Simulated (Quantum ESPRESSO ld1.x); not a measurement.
Ra6+, 82 electrons, occupied as [Hg] 6p2. Method: scalar-relativistic Kohn-Sham, LDA (Slater exchange, Perdew-Zunger correlation), spin-polarised, spherical densities, point nucleus; open shells are filled with parallel spins first; computed with ld1.x of Quantum ESPRESSO 7.5.

Normalised radial functions P(r) = r R(r), r in bohr:

r,5p up,6p up
0.002466,0.0182,0.0081
0.003288,0.0287,0.0128
0.004421,0.0455,0.0203
0.005897,0.0702,0.0313
0.007928,0.1076,0.0480
0.01057,0.1585,0.0707
0.01422,0.2257,0.1006
0.01896,0.2990,0.1333
0.02549,0.3615,0.1610
0.03428,0.3698,0.1645
0.04571,0.2730,0.1209
0.06146,0.0309,0.0124
0.08198,-0.2924,-0.1316
0.1102,-0.5168,-0.2296
0.147,-0.3738,-0.1613
0.1976,0.1868,0.0923
0.2636,0.7049,0.3139
0.3544,0.5626,0.2173
0.4727,-0.2924,-0.1894
0.6355,-1.1541,-0.4920
0.8476,-1.2756,-0.2657
1.14,-0.7848,0.3733
1.532,-0.2813,0.8545
2.043,-0.0579,0.8084
2.747,-0.0053,0.4165
3.664,-0.0002,0.1150
4.927,0.0000,0.0137

5p up: eigenvalue -224.86 eV, 3 radial nodes at r = 0.0633, 0.182, 0.434 bohr, <r> = 0.823 bohr, 90 % of the charge inside 1.17 bohr. 6p up: eigenvalue -74.211 eV, 4 radial nodes at r = 0.0631, 0.180, 0.419, 0.968 bohr, <r> = 1.83 bohr, 90 % of the charge inside 2.58 bohr.

Cost: the run behind this took 0.89 s (wall time) on one thread (processor not recorded).
